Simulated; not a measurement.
Reaction (redistribution): `C[O][Sc]([NH2])[NH2]` + `[CH3][Al]([OH])[SiH2]F` → `C[O][Sc]([NH2])[OH]` + `[CH3][Al]([NH2])[SiH2]F`

Isolated molecules relaxed with PBE0-D4/def2-TZVP; ΔE leaves out vibrations. CBS: MP2 limit from def2 TZ/QZ plus the TZ coupled-cluster correction, frozen cores. DFT in def2-TZVPP. B3LYP here is the variant with VWN-RPA as its local correlation; programs differ in this. For Sc outer-core shells are correlated without core-valence functions, which leaves a few kJ/mol of doubt a bond. Scalar relativity is left out up to krypton. Each species was taken in one conformer, which may not be the lowest.

```csv
level,ΔE (kJ/mol),difference from CCSD(T)/CBS
PBE-D4,-30.9,1.1
r2SCAN-D4,-30.9,1.1
PBE0-D4,-31.4,0.6
B3LYP-D4,-31.0,1.0
ωB97X-V,-32.9,-0.9
ωB97M-V,-31.6,0.4
B2PLYP,-31.5,0.5
PBE,-30.6,1.4
r2SCAN,-30.8,1.2
PBE0,-31.2,0.8
B3LYP,-30.6,1.4
HF/def2-TZVPP,-30.9,1.1
MP2/def2-TZVPP,-31.8,0.2
SCS-MP2/def2-TZVPP,-31.4,0.6
CCSD/def2-TZVPP,-31.0,1.0
CCSD(T)/def2-TZVPP,-31.0,1.0
HF/def2-QZVPP,-30.6,1.4
MP2/def2-QZVPP,-32.3,-0.3
SCS-MP2/def2-QZVPP,-31.9,0.1
HF/CBS(def2),-30.6,1.4
MP2/CBS(def2),-32.9,-0.9
CCSD/CBS(def2),-32.1,-0.1
CCSD(T)/CBS,-32.0,0
```

Largest T1 diagnostic among the species: 0.016.

CCSD(T)/CBS has its own doubt, a few kJ/mol and more with outer-core shells, so smaller differences from it don't rank the levels.

Wall-clock times of runs on species here (11 to 12 atoms): PBE-D4/def2-TZVPP single point (4 runs), 2.5 to 3.2 s each on 2 to 4 threads, plus one NVIDIA H100 GPU for one of the runs; CCSD(T)/def2-TZVPP single point (4 runs), 6.5 s to 6.8 min each on 2 to 4 threads, plus one NVIDIA H100 GPU for one of the runs. They ran on various AMD EPYC and Arm Neoverse processors. The hosts and some GPUs were shared with other jobs. The program was a development build.
